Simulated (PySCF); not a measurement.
[Gd(Cp)2]+ at several levels of theory

Computed with PySCF 2.14.0 (density fitting, no spin-orbit coupling) at the geometry relaxed with r2SCAN:

```xyz
21
[Gd(Cp)2]+ (singlet in the valence; each metal's 4f electrons, 7 of them, lie in its core potential, out of spins and levels)
Gd    0.5856   -0.4871    0.0001
C    -0.0744    1.2640    1.8211
C    -1.2004    0.4014    1.6870
C    -0.8344   -0.8778    2.1861
C     0.5161   -0.8085    2.6345
C     0.9817    0.5167    2.4142
H    -0.0501    2.3283    1.5758
H    -2.1861    0.6866    1.3140
H    -1.4931   -1.7470    2.2627
H     1.0738   -1.6129    3.1210
H     1.9645    0.9064    2.6935
C    -0.1785   -1.0617   -2.4677
C    -1.2264   -0.3014   -1.8745
C    -0.7444    1.0227   -1.6682
C     0.6024    1.0747   -2.1185
C     0.9530   -0.2147   -2.6142
H    -0.2482   -2.1023   -2.7965
H    -2.2429   -0.6506   -1.6775
H    -1.3224    1.8620   -1.2761
H     1.2371    1.9646   -2.1356
H     1.9030   -0.4868   -3.0814
```

```
 level                                              basis    state  HOMO (eV)  gap (eV)  charge on Gd1 (e)  population of f-type functions on Gd1 (polarisation alone where 4f lies in the core)  dipole about the centre of mass (D)  largest force component (eV/Å)
r2SCAN  Gd lcecp-1-SVP with ECP53, C def2-SVP, H def2-SVP  singlet     -10.20      3.53               1.02                                                                                  0.04                                 2.78                            0.02
```

In the lcecp rows the 4f levels are missing from HOMO and gap, and the state counts the valence alone.

Charges are Mulliken's, which hang on the basis. The relaxation used the grid (50, 194), these runs (75, 302) or, all-electron (x2c bases, spin-free X2C Hamiltonian), (99, 590).

Q: Order these levels, in the first row's basis, by the HOMO–LUMO gap they give here, smallest first.
A. BP86
B. wB97X
C. TPSS
D. PBE0

A: A (3.17 eV), C (3.33 eV), D (4.96 eV), B (9.04 eV).

Q: And their other results?

A: 
```json
{"level": "TPSS", "state": "singlet", "HOMO (eV)": "-9.98", "gap (eV)": "3.33", "charge on Gd1 (e)": "0.92", "population of f-type functions on Gd1 (polarisation alone where 4f lies in the core)": "0.04", "dipole about the centre of mass (D)": "2.64", "largest force component (eV/Å)": "0.22"}
{"level": "PBE0", "state": "singlet", "HOMO (eV)": "-11.00", "gap (eV)": "4.96", "charge on Gd1 (e)": "1.03", "population of f-type functions on Gd1 (polarisation alone where 4f lies in the core)": "0.04", "dipole about the centre of mass (D)": "2.75", "largest force component (eV/Å)": "0.19"}
{"level": "BP86", "state": "singlet", "HOMO (eV)": "-10.09", "gap (eV)": "3.17", "charge on Gd1 (e)": "0.83", "population of f-type functions on Gd1 (polarisation alone where 4f lies in the core)": "0.04", "dipole about the centre of mass (D)": "2.55", "largest force component (eV/Å)": "0.24"}
{"level": "wB97X", "state": "singlet", "HOMO (eV)": "-13.15", "gap (eV)": "9.04", "charge on Gd1 (e)": "1.05", "population of f-type functions on Gd1 (polarisation alone where 4f lies in the core)": "0.05", "dipole about the centre of mass (D)": "3.01", "largest force component (eV/Å)": "0.24"}
```

In the first row's basis the gap widens with exact exchange: 3.2 to 3.5 eV for BP86, TPSS, r2SCAN (none); 5.0 eV for PBE0 (a fixed share); 9.0 eV for wB97X (rising or full at long range).

No frequency check is given that shows the relaxed geometry to be a minimum. An lcecp potential fixes the number of 4f electrons, so in runs with it no electron can move into or out of that shell.

Time and hardware: 5 timed runs behind this (inputs of 21 atoms) took 24 to 45 s of wall time each (median 36 s), on 4 threads of Arm Neoverse V2. The hosts were shared with other jobs.
